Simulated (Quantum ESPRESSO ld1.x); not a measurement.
U43+, 49 electrons, occupied as [Kr] 4d10 4f3 (the NIST ground configuration). All-electron calculation, scalar-relativistic Kohn-Sham, LDA (Slater exchange, Perdew-Zunger correlation), spin-polarised, spherical densities, point nucleus; open shells are filled with parallel spins first. Program: ld1.x of Quantum ESPRESSO 7.5.

Radial electron density D(r) = 4 pi r^2 rho(r):

r (bohr)   D(r) (e/bohr)   spin D(r)
0.0005455          9.874  -0.0000866
0.0006151          11.64   -0.000102
0.0006935          13.70   -0.000120
0.0007819          16.10   -0.000140
0.0008816          18.87   -0.000163
0.000994           22.07   -0.000190
0.001121           25.74   -0.000221
0.001264           29.93   -0.000255
0.001425           34.68   -0.000294
0.001606           40.03   -0.000338
0.001811           46.00   -0.000385
0.002042           52.60   -0.000437
0.002302           59.82   -0.000492
0.002596           67.61   -0.000550
0.002927           75.88   -0.000611
0.0033             84.50   -0.000673
0.003721           93.26   -0.000734
0.004195           101.9   -0.000794
0.00473            110.2   -0.000850
0.005333           117.7   -0.000904
0.006013           124.1   -0.000956
0.00678            128.9    -0.00101
0.007644           131.9    -0.00108
0.008619           132.8    -0.00116
0.009718           131.7    -0.00129
0.01096            128.9    -0.00149
0.01235            124.9    -0.00178
0.01393            120.7    -0.00221
0.0157             117.5    -0.00280
0.01771            116.6    -0.00356
0.01996            119.1    -0.00446
0.02251            125.9    -0.00543
0.02538            136.6    -0.00629
0.02862            150.0    -0.00674
0.03226            163.8    -0.00628
0.03638            174.9    -0.00407
0.04102            180.6     0.00130
0.04625            179.0      0.0124
0.05214            170.8      0.0340
0.05879            158.9      0.0749
0.06629            148.2       0.151
0.07474            143.5       0.288
0.08427            147.3       0.527
0.09501            157.3       0.927
0.1071             167.0        1.56
0.1208             168.4        2.49
0.1362             156.5        3.78
0.1535             132.9        5.41
0.1731             106.1        7.28
0.1952             86.67        9.15
0.2201             80.61        10.7
0.2481             85.30        11.5
0.2798             91.36        11.3
0.3154             89.26        10.1
0.3557             75.60        8.04
0.401              54.28        5.68
0.4521             32.60        3.50
0.5098             16.17        1.85
0.5748             6.521       0.823
0.648              2.100       0.302
0.7307            0.5289      0.0887
0.8238            0.1016      0.0203
0.9289           0.01446     0.00350
1.047           0.001479    0.000439

D(r) has 4 maxima, at r = 0.00855, 0.0423, 0.115, 0.291 bohr, and minima at 0.0173, 0.0753, 0.218 bohr, inside which lie 1.84, 10.94, 29.52 electrons.

The calculation behind this took 0.86 s of wall time on one thread (processor not recorded).
